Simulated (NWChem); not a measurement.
```tsv
	SMILES	formula	geometry optimised at
A	[SiH3][Be][OH]	BeSiH4O	PBE0/def2-SVP
B	SB(S)S	BH3S3	PBE0/def2-SVP
C	[Al]([SH])([SH])[SH]	AlH3S3	PBE0/def2-SVP
D	[OH][Zn][SiH3]	ZnSiH4O	PBE0/def2-SVP
```

Question: Rank by static isotropic polarisability, lowest first, as NWChem gives it at B3LYP/def2-SVPD. Flexible species stand in one conformer each, which need not be the lowest.

Answer: A (53.1 bohr³), D (62.5 bohr³), B (79.5 bohr³), C (92.3 bohr³)
